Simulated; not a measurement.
Values are calculated unless marked as measured or tabulated.
Removal energies from the mendelevium ion Md6+, [Rn] 5f9, by Delta-SCF beside the eigenvalue of the level emptied. Code: a radial shooting solver on a logarithmic mesh with Libxc functionals. Model: scalar-relativistic Kohn-Sham, r2SCAN, spin-polarised, spherical densities, finite nucleus; meta-GGA in the generalised Kohn-Sham scheme; Fermi nuclear charge, rms radius of each element as measured or else 0.836 A^(1/3) + 0.57 fm. Open shells are filled with parallel spins first.

[
 {"removed from": "5f", "final configuration": "[Rn] 5f8", "Delta-SCF (eV)": "97.647", "-eigenvalue (eV)": "87.874"},
 {"removed from": "6p", "final configuration": "[Hg] 5f9 6p5", "Delta-SCF (eV)": "107.37", "-eigenvalue (eV)": "100.26"},
 {"removed from": "6s", "final configuration": "[Xe] 4f14 5d10 5f9 6s1 6p6", "Delta-SCF (eV)": "150.49", "-eigenvalue (eV)": "142.44"},
 {"removed from": "5d", "final configuration": "[Xe] 4f14 5d9 5f9 6s2 6p6", "Delta-SCF (eV)": "242.36", "-eigenvalue (eV)": "231.39"}
]

Timing: 5 timed runs behind this took 0.62 to 0.63 s of wall time each (median 0.63 s), on one thread (processor not recorded).
